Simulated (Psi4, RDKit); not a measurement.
Torsional profile of SMILES CC(C)(c1cc(C=O)ccc1)C (C11H14O). Scanned: dihedral C8–C9–C10–O11; all other coordinates were relaxed at GFN2-xTB. Points at φ and −φ are mirror images. Heavy atoms are numbered in the order of the SMILES CC(C)(C)c1cccc(C=O)c1, hydrogens after them in the order of the atoms that carry them; the mirror image has the same energies with the sign of each dihedral reversed.

Computed with: MMFF94 // GFN2-xTB (RDKit); B3LYP-D3(BJ)/def2-SVP // GFN2-xTB (Psi4).

Energies relative to the lowest point of each profile, in kJ/mol:

```json
[
 {"φ / °": "-150", "MMFF94": "6.8"},
 {"φ / °": "-120", "MMFF94": "23.9"},
 {"φ / °": "-90", "MMFF94": "35.5"},
 {"φ / °": "-60", "MMFF94": "24.5"},
 {"φ / °": "-30", "MMFF94": "7.1"},
 {"φ / °": "0", "MMFF94": "0.2"},
 {"φ / °": "30", "MMFF94": "7.1"},
 {"φ / °": "60", "MMFF94": "24.5"},
 {"φ / °": "90", "MMFF94": "35.5"},
 {"φ / °": "120", "MMFF94": "23.9"},
 {"φ / °": "150", "MMFF94": "6.8"},
 {"φ / °": "180", "MMFF94": "0.0"}
]
```

**Question.** Estimate the B3LYP-D3(BJ)/def2-SVP values at these points.

**Answer.** -150: 8.8; -120: 29.9; -90: 43.6; -60: 31.2; -30: 10.4; 0: 1.2; 30: 10.4; 60: 31.2; 90: 43.6; 120: 29.9; 150: 8.8; 180: 0.0 (kJ/mol).
